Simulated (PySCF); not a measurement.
# A series of related compounds

GIAO PBE0/pcJ-1 with dyall-v2z on the heavy atoms, X2C, PBE0-D3(BJ)/def2-SVP geometries, gas phase, PySCF. M is the heaviest atom of each compound, L the lightest kind of atom bonded to it; the spin change is spin–orbit less spin-free X2C; one conformer each, equivalent atoms averaged; a dash stands where the basis or a missing run makes a value unusable.

Known, with spin–orbit coupling:
| compound | M | σ(M), ppm | δ(M), ppm (reference) | L | σ(L), ppm | spin change at L, ppm | size of Vzz(M), au | ρ(M) less the first compound's, bohr⁻³ |
| --- | --- | --- | --- | --- | --- | --- | --- | --- |
| SnBr2 | Sn | 1889 | 1511 (SnMe4) | – | – | – | 4.20 | – |

Question: Fill in the table for: SnH2.

Answer: 
| compound | M | σ(M), ppm | δ(M), ppm (reference) | L | σ(L), ppm | spin change at L, ppm | size of Vzz(M), au | ρ(M) less the first compound's, bohr⁻³ |
| --- | --- | --- | --- | --- | --- | --- | --- | --- |
| SnH2 | Sn | 28 | 3378 (SnMe4) | H | -8.15 | -27.90 | 9.31 | -5.7 |

Run times: 4 timed runs behind this (inputs of 3 atoms) took 5.9 s to 6.4 min of wall time each, on one thread of Arm Neoverse V1. The hosts were shared with other jobs.
